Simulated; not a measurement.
Geometry (Å), basis def2-TZVP:
```xyz
3

Mo     0.00012    -0.00275    -0.04529
H      1.38831     0.05997     0.95463
H     -1.39348     0.05534     0.94736
```

Output of a run of the program:

```
Functional definition: HF
these checks for a lower state are left out or cut short: cluster_reference
integrals: 0.01 GiB planned
501 factors; integrals over basis functions are off by at most 1.8e-4 eV
mean field: 0.09 GiB planned
mean field evaluation 1: about -1867.1955 eV, gradient 1.1e1 eV
mean field evaluation 2: about -1867.1963 eV, gradient 1.1e1 eV
mean field evaluation 4: about -1868.1998 eV, gradient 2.0e0 eV
mean field evaluation 8: about -1868.3283 eV, gradient 2.1e-1 eV
mean field evaluation 16: about -1866.3982 eV, gradient 2.2e0 eV
mean field evaluation 32: about -1866.6992 eV, gradient 3.4e-5 eV
mean field evaluation 64: about -1866.3141 eV, gradient 7.5e-1 eV
mean field -1868.33102212 eV, -68.6598986625 hartree, gradient 1.9e-6 eV, S^2 6.106507; 9 other end points of the search recorded, 0 dependent functions left out
4 core orbitals not correlated
reference -1868.33102212 eV, -68.6598986625 hartree; 6, 2 occupied and 42, 46 virtual orbitals, 501 factors
densities: 0.08 GiB planned
second order -3.14863019 eV of doubles, -0.00000000 eV of singles
the calculation of the forces begins
relax step   1: F+E_penalty+E_count = -1871.47965231 eV  Δ(F+E_penalty+E_count) = +0.000e0 eV  max|allowed force component| = 6.623e-2 eV/Å  Δτ_max = 0.0000 Å  (336 SCF iters, accepted)
these checks for a lower state are left out or cut short: starts, cluster_reference, orbital_swaps, neighbouring_geometries, increment
integrals: 0.01 GiB planned
501 factors; integrals over basis functions are off by at most 1.8e-4 eV
mean field: 0.09 GiB planned
mean field evaluation 96: about -1868.3191 eV, gradient 2.2e-6 eV
mean field -1868.31914306 eV, -68.6594621154 hartree, gradient 2.2e-6 eV, S^2 6.104494; 0 other end points of the search recorded, 0 dependent functions left out
4 core orbitals not correlated
reference -1868.31914306 eV, -68.6594621154 hartree; 6, 2 occupied and 42, 46 virtual orbitals, 501 factors
densities: 0.08 GiB planned
second order -3.16093471 eV of doubles, -0.00000000 eV of singles
the calculation of the forces begins
relax step   2: F+E_penalty+E_count = -1871.48007777 eV  Δ(F+E_penalty+E_count) = -4.255e-4 eV  max|allowed force component| = 3.003e-2 eV/Å  Δτ_max = 0.0119 Å  (38 SCF iters, accepted)
these checks for a lower state are left out or cut short: starts, cluster_reference, orbital_swaps, neighbouring_geometries, increment
integrals: 0.01 GiB planned
501 factors; integrals over basis functions are off by at most 1.8e-4 eV
mean field: 0.09 GiB planned
mean field -1868.32189722 eV, -68.6595633287 hartree, gradient 2.9e-6 eV, S^2 6.105062; 0 other end points of the search recorded, 0 dependent functions left out
4 core orbitals not correlated
reference -1868.32189722 eV, -68.6595633287 hartree; 6, 2 occupied and 42, 46 virtual orbitals, 501 factors
densities: 0.08 GiB planned
second order -3.15822879 eV of doubles, -0.00000000 eV of singles
the calculation of the forces begins
relax step   3: F+E_penalty+E_count = -1871.48012601 eV  Δ(F+E_penalty+E_count) = -4.824e-5 eV  max|allowed force component| = 2.620e-3 eV/Å  Δτ_max = 0.0014 Å  (42 SCF iters, accepted)
these checks for a lower state are left out or cut short: cluster_reference
integrals: 0.01 GiB planned
501 factors; integrals over basis functions are off by at most 1.8e-4 eV
mean field: 0.09 GiB planned
mean field evaluation 128: about -1866.4002 eV, gradient 6.3e-2 eV
mean field evaluation 160: about -1866.5447 eV, gradient 1.2e0 eV
mean field evaluation 192: about -1868.2668 eV, gradient 1.9e0 eV
mean field -1868.32189722 eV, -68.6595633287 hartree, gradient 2.9e-6 eV, S^2 6.105062; 10 other end points of the search recorded, 0 dependent functions left out
4 core orbitals not correlated
reference -1868.32189722 eV, -68.6595633287 hartree; 6, 2 occupied and 42, 46 virtual orbitals, 501 factors
densities: 0.08 GiB planned
second order -3.15822879 eV of doubles, -0.00000000 eV of singles
the calculation of the forces begins
Total energy: -1871.48012601 eV, -68.7756260962 hartree
Atom 0 at     0.000132    -0.002939    -0.048482 Å, force    -0.000007     0.000159     0.002620 eV/Å
Atom 1 at     1.377821     0.060052     0.956205 Å, force    -0.000262    -0.000080    -0.001311 eV/Å
Atom 2 at    -1.382999     0.055453     0.948982 Å, force     0.000269    -0.000079    -0.001309 eV/Å
Dipole moment:     0.001988    -0.044349    -0.731520 e Å
Checks for a lower state left out: cluster_reference
```

Task: Write an input that produces this run.

Result: This is not unique; one that fits is 
Input:
```yaml
crystal:
  periodic: [false, false, false]
  atoms:
    - {symbol: Mo, position_ang: [0.00012306, -0.00274550, -0.04528548]}
    - {symbol: H, position_ang: [1.38830734, 0.05997238, 0.95463428]}
    - {symbol: H, position_ang: [-1.39347596, 0.05533854, 0.94735578]}
basis:
  gaussian:
    orbitals: def2-TZVP
magnetization: {spin_polarized: true, initial_magnetization: 4}
correlation: {method: mp2, electrons: outside_noble_gas}
relax: {f_tol: 0.003, max_steps: 100}
```

The determinant is spin-contaminated: <S^2> is 6.11 against 6.00 for a pure state.
